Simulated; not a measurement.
System: GaH (charge 0, triplet). SMILES: [GaH]
Coordinates optimised at B3LYP-D3(BJ)/def2-TZVP:
```
Ga
H 1 1.6249
```
Charge 0, spin multiplicity 3. This triplet is an excited state: the ground state of GaH is a closed-shell singlet. The affinities below are taken from the triplet, so they include its excitation energy.

Wanted: vertical electron affinity (to the doublet state of charge -1; a negative value means that the extra electron is unbound and the number depends on the basis; each state is the SCF solution reached for its spin), in eV. Frozen core in correlated methods unless marked; unrestricted references for open shells; no spin-orbit coupling. Frozen are the shells of the preceding noble gas and the d and f shells that filled before the atom's block. No relativistic terms. Only the aug- sets hold the full diffuse shells that anions need, so the other rows hang on the basis. Basis-set limits of correlation are two-point, X^-3; Hartree-Fock from the larger set. [CCSD(T)-MP2]/basis is that difference in the basis named.

```json
[
 {"level": "HF/aug-cc-pVDZ", "program": "unnamed code", "vertical electron affinity (eV)": "1.15"},
 {"level": "HF/aug-cc-pVTZ", "program": "unnamed code", "vertical electron affinity (eV)": "1.13"},
 {"level": "HF/aug-cc-pVQZ", "program": "unnamed code", "vertical electron affinity (eV)": "1.15"},
 {"level": "CAM-B3LYP/def2-TZVPD", "program": "unnamed code", "vertical electron affinity (eV)": "2.01"},
 {"level": "wB97M-V/def2-TZVPD", "program": "unnamed code", "vertical electron affinity (eV)": "1.94"},
 {"level": "wB97X/def2-TZVPD", "program": "unnamed code", "vertical electron affinity (eV)": "2.21"},
 {"level": "MP2/aug-cc-pVDZ", "program": "unnamed code", "vertical electron affinity (eV)": "1.82"},
 {"level": "SCS-MP2/def2-SVPD", "program": "unnamed code", "vertical electron affinity (eV)": "1.53"},
 {"level": "CCSD/aug-cc-pVDZ", "program": "unnamed code", "vertical electron affinity (eV)": "1.98"},
 {"level": "CCSD/def2-SVPD", "program": "unnamed code", "vertical electron affinity (eV)": "1.63"},
 {"level": "CCSD/def2-TZVPPD", "program": "unnamed code", "vertical electron affinity (eV)": "1.76"},
 {"level": "CCSD(T)/aug-cc-pVTZ", "program": "unnamed code", "vertical electron affinity (eV)": "2.08"},
 {"level": "CCSD(T)/def2-QZVPPD", "program": "unnamed code", "vertical electron affinity (eV)": "1.98"},
 {"level": "RI-MP2/CBS(def2-TZVPPD,def2-QZVPPD)+[CCSD(T)-MP2]/def2-TZVPPD", "program": "unnamed code", "vertical electron affinity (eV)": "2.04"},
 {"level": "CCSD(T)/CBS(aug-cc-pVTZ,aug-cc-pVQZ)", "program": "unnamed code", "vertical electron affinity (eV)": "2.11"}
]
```
